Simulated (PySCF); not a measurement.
One of the candidates below gave these computed data.

All candidates are C8H11NP (charge +1).

- 13C NMR: chemical shifts (computed TMS as zero) by class: 167.1 (1 C), 158.7 (1 C), 151.5 (1 C), 146.6 (1 C), 132.2 (1 C), 131.1 (1 C), 110.2 (1 C), 22.0 (1 C) ppm [GIAO PBE0/pcSseg-1]
- NMR, other nuclei: isotropic shieldings of nuclei other than C and H, by class: -106 (1 N), 363 (1 P) ppm [GIAO PBE0/pcSseg-1]
- Rotational structure: rotational constants A, B, C: 2.474, 0.656, 0.625 GHz [GFN2-xTB]
- 1H NMR: chemical shifts (computed TMS as zero) by class: 9.83 (1 H), 9.31 (1 H), 8.31 (1 H), 8.17 (1 H), 7.12 (1 H), 6.90 (1 H), 6.66 (2 H), 2.33 (3 H) ppm [GIAO PBE0/pcSseg-1]

Electronic properties: PySCF, gas phase, density fitting. Levels stand in brackets. The structure is a single GFN2-xTB conformer in the gas phase; no vibrational or solvent corrections. Each NMR value is the plain mean over a class of atoms that symmetry, rotation or inversion makes alike.

Problem. Which candidate is it?
A. `C=C[P@H+](C)c1cccnc1`
B. `C=C(C)[PH2+]c1cccnc1`
C. `C1=CC[PH+](n2cccc2)C1`

Solution. B. It is `C=C(C)[PH2+]c1cccnc1`. Numbering: `[CH2:1]=[C:2]([CH3:3])[PH2+:4][c:5]1[cH:6][cH:7][cH:8][n:9][cH:10]1`. 8 carbons fall into 8 classes; from least to most shielded: aromatic CH next to a ring nitrogen [C8] (167.1 ppm), aromatic CH next to a ring nitrogen [C10] (158.7 ppm), terminal =CH2 carbon [C1] (151.5 ppm), aromatic CH carbon [C6] (146.6 ppm), aromatic CH carbon [C7] (132.2 ppm), fully substituted alkene carbon [C2] (131.1 ppm), substituted aromatic carbon [C5] (110.2 ppm), allylic carbon [C3] (22.0 ppm). Hydrogen classes from least to most shielded: 1 H on an aromatic CH next to a ring nitrogen, C8 (9.83 ppm), 1 H on an aromatic CH next to a ring nitrogen, C10 (9.31 ppm), 1 H on an aromatic CH carbon, C6 (8.31 ppm), 1 H on an aromatic CH carbon, C7 (8.17 ppm), 1 H on a terminal =CH2 carbon, C1 (7.12 ppm), 1 H on a terminal =CH2 carbon, C1 (6.90 ppm), 2 H on a phosphonium phosphorus, P4 (6.66 ppm), 3 H on an allylic carbon, C3 (2.33 ppm, a mean of values up to 0.8 ppm apart in this geometry). The other shieldings belong to: -106 ppm, pyridine-type nitrogen [N9]; 363 ppm, phosphonium phosphorus [P4]. The optimised geometry has point group C1 and is an asymmetric top.

The others, at the same levels:
- `C=C[P@H+](C)c1cccnc1` fails: its computed 13C shifts are 166.2 (1 C), 156.7 (1 C), 155.2 (1 C), 147.1 (1 C), 131.6 (1 C), 124.5 (1 C), 113.2 (1 C), 4.8 (1 C) ppm, 1H shifts are 9.77 (1 H), 9.24 (1 H), 8.17 (1 H), 8.12 (1 H), 7.42 (1 H), 7.26 (1 H), 6.61 (1 H), 6.37 (1 H), 2.62 (3 H) ppm and rotational constant A is 2.164 GHz (against 2.474 GHz).
- `C1=CC[PH+](n2cccc2)C1` fails: it has 4 carbon classes against 8; its computed 13C shifts are 135.3 (2 C), 129.6 (2 C), 126.5 (2 C), 37.3 (2 C) ppm, 1H shifts are 7.53 (1 H), 7.41 (2 H), 6.80 (2 H), 6.72 (2 H), 3.80 (2 H), 3.69 (2 H) ppm and rotational constant A is 2.806 GHz (against 2.474 GHz).

Each candidate is one conformer, not necessarily the lowest. The conformers computed, where there is a choice (atom-mapped SMILES and torsion angles):
- `[CH2:1]=[C:2]([CH3:3])[PH2+:4][c:5]1[cH:6][cH:7][cH:8][n:9][cH:10]1`: C1–C2–P4–C5 -118°, C2–P4–C5–C6 71°
- `[CH2:1]=[CH:2][P@H+:3]([CH3:4])[c:5]1[cH:6][cH:7][cH:8][n:9][cH:10]1`: C1–C2–P3–C4 -122°, C2–P3–C5–C6 -61°

The conformers of `C1=CC[PH+](n2cccc2)C1` aren't listed.

Cost: 3 timed runs behind this (PBE0/pcSseg-1 NMR shielding; inputs of 21 atoms) took 2.2 to 2.5 min of wall time each, on one thread (processor not recorded).
